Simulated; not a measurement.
All-electron atom: F+ in [He] 2s2 2p4.

All-electron calculation, Dirac Kohn-Sham, BLYP, spin-unpolarised, spherical densities, finite nucleus; open shells fill j = l - 1/2 first; Fermi nuclear charge, rms radius 2.8976 fm. Program: a radial shooting solver on a logarithmic mesh with Libxc functionals.

Energy parts (Ry):
total: -198.25169
kinetic: 198.20400
electron-nucleus: -464.64260
Hartree: 87.79271
exchange-correlation: -19.60579

Orbitals (lengths in bohr, moments of r in powers of bohr; r(max) is where P^2 peaks; r(90%) holds 90 % of the orbital's charge):
| orbital | occ. | eigenvalue (Ry) | <r^4> | r(90%) | <1/r> | r(max) | small-component weight |
|---|---|---|---|---|---|---|---|
| 1s1/2 | 2 | -50.34162 | 0.004603 | 0.316 | 8.632 | 0.1143 | 9.90e-04 |
| 2s1/2 | 2 | -3.47225 | 2.412 | 1.53 | 1.518 | 0.7507 | 1.20e-04 |
| 2p1/2 | 2 | -2.08466 | 3.727 | 1.69 | 1.380 | 0.6765 | 1.04e-04 |
| 2p3/2 | 2 | -2.07913 | 3.752 | 1.69 | 1.377 | 0.6776 | 1.03e-04 |

The highest occupied level is 2p3/2 at -28.288 eV. Summed over all electrons, <r^2> = 7.312 bohr^2, which gives a Langevin (diamagnetic) susceptibility term of -5.79 x 10^-6 cm^3/mol. The density falls to 0.001 e/bohr^3 at r = 2.76 bohr.

Timing: the calculation behind this took 0.07 s of wall time on one thread (processor not recorded).
